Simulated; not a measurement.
The numbers below are computed, except where a source is named.
All-electron atom: Lu II in [Xe] 4f14 6s2.

Level of theory: scalar-relativistic Kohn-Sham, PBE, spin-unpolarised, spherical densities, finite nucleus; Fermi nuclear charge, rms radius 5.37 fm (a radial shooting solver on a logarithmic mesh with Libxc functionals).

Energy parts (hartree):
total: -14561.2775
kinetic: 15906.2048
electron-nucleus: -35856.6142
Hartree: 5689.0000
exchange-correlation: -299.8681

Orbitals (lengths in bohr, moments of r in powers of bohr; <r^-3> diverges for s and p1/2):
[
 {"orbital": "1s", "occ.": "2", "eigenvalue (hartree)": "-2323.819", "<r^2>": "0.0005122", "<r^-3>": "-", "<r^4>": "7.073e-07", "<r>": "0.01932"},
 {"orbital": "2s", "occ.": "2", "eigenvalue (hartree)": "-395.8613", "<r^2>": "0.007920", "<r^-3>": "-", "<r^4>": "0.0001081", "<r>": "0.08184"},
 {"orbital": "2p", "occ.": "6", "eigenvalue (hartree)": "-348.3572", "<r^2>": "0.006494", "<r^-3>": "16860", "<r^4>": "0.00008345", "<r>": "0.07292"},
 {"orbital": "3s", "occ.": "2", "eigenvalue (hartree)": "-89.96168", "<r^2>": "0.05168", "<r^-3>": "-", "<r^4>": "0.004024", "<r>": "0.2126"},
 {"orbital": "3p", "occ.": "6", "eigenvalue (hartree)": "-75.70024", "<r^2>": "0.05225", "<r^-3>": "3698", "<r^4>": "0.004285", "<r>": "0.2123"},
 {"orbital": "3d", "occ.": "10", "eigenvalue (hartree)": "-58.56247", "<r^2>": "0.04344", "<r^-3>": "483.5", "<r^4>": "0.003332", "<r>": "0.1925"},
 {"orbital": "4s", "occ.": "2", "eigenvalue (hartree)": "-18.16775", "<r^2>": "0.2580", "<r^-3>": "-", "<r^4>": "0.09685", "<r>": "0.4780"},
 {"orbital": "4p", "occ.": "6", "eigenvalue (hartree)": "-13.48748", "<r^2>": "0.2936", "<r^-3>": "842.8", "<r^4>": "0.1291", "<r>": "0.5079"},
 {"orbital": "4d", "occ.": "10", "eigenvalue (hartree)": "-7.37796", "<r^2>": "0.3482", "<r^-3>": "93.05", "<r^4>": "0.1981", "<r>": "0.5476"},
 {"orbital": "4f", "occ.": "14", "eigenvalue (hartree)": "-0.67905", "<r^2>": "0.6889", "<r^-3>": "13.90", "<r^4>": "1.420", "<r>": "0.7212"},
 {"orbital": "5s", "occ.": "2", "eigenvalue (hartree)": "-2.57055", "<r^2>": "1.538", "<r^-3>": "-", "<r^4>": "3.528", "<r>": "1.169"},
 {"orbital": "5p", "occ.": "6", "eigenvalue (hartree)": "-1.48535", "<r^2>": "2.180", "<r^-3>": "107.3", "<r^4>": "7.476", "<r>": "1.384"},
 {"orbital": "5d", "occ.": "0", "eigenvalue (hartree)": "-0.33762", "<r^2>": "6.736", "<r^-3>": "4.247", "<r^4>": "88.18", "<r>": "2.367"},
 {"orbital": "6s", "occ.": "2", "eigenvalue (hartree)": "-0.40604", "<r^2>": "11.99", "<r^-3>": "-", "<r^4>": "216.3", "<r>": "3.265"},
 {"orbital": "6p", "occ.": "0", "eigenvalue (hartree)": "-0.24109", "<r^2>": "20.14", "<r^-3>": "9.553", "<r^4>": "616.7", "<r>": "4.226"}
]

The highest occupied level is 6s at -11.049 eV. For comparison, the ionisation energy in NIST's Atomic Spectra Database is 14.13 eV (semi-empirical). In exact Kohn-Sham theory the highest level is minus the ionisation energy, but local and semilocal functionals leave it too shallow, through self-interaction and a potential that decays too fast; potentials with the right tail come closer. The density falls to 0.001 e/bohr^3 at r = 4.63 bohr. The electron density at the nucleus is 1.177e+06 e/bohr^3 (large components only). Summed over all electrons, <r^2> = 56.45 bohr^2, which gives a Langevin (diamagnetic) susceptibility term of -44.7 x 10^-6 cm^3/mol.

The calculation behind this took 0.26 s of wall time on one thread of Intel Xeon Platinum 8259CL. The host was shared, so the time is rough.
